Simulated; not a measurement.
Cn I, configuration [Rn] 5f14 6d10 7s1.5 7d0.5 (fractional occupations, a model configuration). Calculated with a radial shooting solver on a logarithmic mesh with Libxc functionals: Dirac Kohn-Sham, LDA (Slater exchange, Perdew-Wang correlation), spin-unpolarised, spherical densities, point nucleus; open shells fill j = l - 1/2 first.

Normalised radial functions P(r) = r R(r) (large component), r in bohr:

r,5f5/2,7d5/2
0.001622,0.0000,0.0000
0.001965,0.0000,0.0000
0.002362,0.0000,0.0000
0.002839,0.0000,0.0000
0.003413,0.0000,0.0000
0.004102,0.0000,0.0000
0.004931,0.0001,0.0000
0.005927,0.0001,0.0001
0.007124,0.0002,0.0001
0.008564,0.0004,0.0002
0.01029,0.0008,0.0003
0.01237,0.0015,0.0005
0.01487,0.0028,0.0008
0.01788,0.0050,0.0012
0.02149,0.0091,0.0017
0.02583,0.0164,0.0025
0.03105,0.0287,0.0035
0.03762,0.0506,0.0048
0.04522,0.0847,0.0061
0.05436,0.1372,0.0072
0.06534,0.2139,0.0078
0.07853,0.3181,0.0073
0.0944,0.4473,0.0053
0.1135,0.5876,0.0017
0.1364,0.7090,-0.0032
0.1639,0.7660,-0.0079
0.1971,0.7062,-0.0105
0.2369,0.4906,-0.0091
0.2847,0.1174,-0.0034
0.3422,-0.3597,0.0051
0.4114,-0.8356,0.0128
0.4945,-1.1879,0.0154
0.5944,-1.3312,0.0110
0.7202,-1.2486,-0.0001
0.8657,-1.0119,-0.0131
1.041,-0.7160,-0.0238
1.251,-0.4432,-0.0292
1.503,-0.2391,-0.0279
1.807,-0.1115,-0.0206
2.172,-0.0444,-0.0087
2.611,-0.0147,0.0067
3.139,-0.0040,0.0247
3.773,-0.0008,0.0449
4.535,-0.0001,0.0674
5.451,0.0000,0.0931
6.552,0.0000,0.1246
7.876,0.0000,0.1641
9.467,0.0000,0.2096
11.38,0.0000,0.2527
13.79,0.0000,0.2790
16.57,0.0000,0.2685
19.92,0.0000,0.2171
23.95,0.0000,0.1410
28.78,0.0000,0.0711
34.6,0.0000,0.0273
41.59,0.0000,0.0079
49.99,0.0000,0.0017

5f5/2: eigenvalue -78.601 eV, 1 radial node at r = 0.299 bohr, <r> = 0.704 bohr, 90 % of the charge inside 1.06 bohr. 7d5/2 (empty): eigenvalue -0.444 eV, 4 radial nodes at r = 0.121, 0.307, 0.719, 2.42 bohr, <r> = 15.7 bohr, 90 % of the charge inside 22.6 bohr.

The run behind this took 0.27 s of wall time on one thread (processor not recorded).
